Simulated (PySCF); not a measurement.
A series of substituents X on one scaffold: SiH2Cl-X. All species are isolated molecules in the gas phase. One relaxed conformer stands for each flexible species; it need not be the lowest. Strings in code marks are SMILES.

All values below come from PBE0-D4/def2-TZVP (PySCF). All candidates: neutral, multiplicity 1. Delta-SCF ions had no search for a lower state. Excitations are Tamm–Dancoff values on a coarser integration grid. The basis has no diffuse functions, so Rydberg states are missing or too high.

```yaml
vertical ionisation energy (Delta-SCF): 10.12 eV
S1 excitation (TDA): 5.65 eV
LUMO: -0.90 eV
```

Name which member has these values.
A. `Cl[SiH2]I`
B. `O=C(O)[SiH2]Cl` (Si–C–O–H torsion -180°, O–C–Si–Cl torsion 179°)
C. `CC(=O)[SiH2]Cl` (O–C–Si–Cl torsion 180°)
D. `Cl[SiH2][GeH3]`

A, `Cl[SiH2]I`. The others give `CC(=O)[SiH2]Cl` (O–C–Si–Cl torsion 180°): 9.27 eV, 3.60 eV, -1.50 eV; `Cl[SiH2][GeH3]`: 10.14 eV, 6.38 eV, -0.44 eV; `O=C(O)[SiH2]Cl` (Si–C–O–H torsion -180°, O–C–Si–Cl torsion 179°): 10.29 eV, 5.12 eV, -1.03 eV
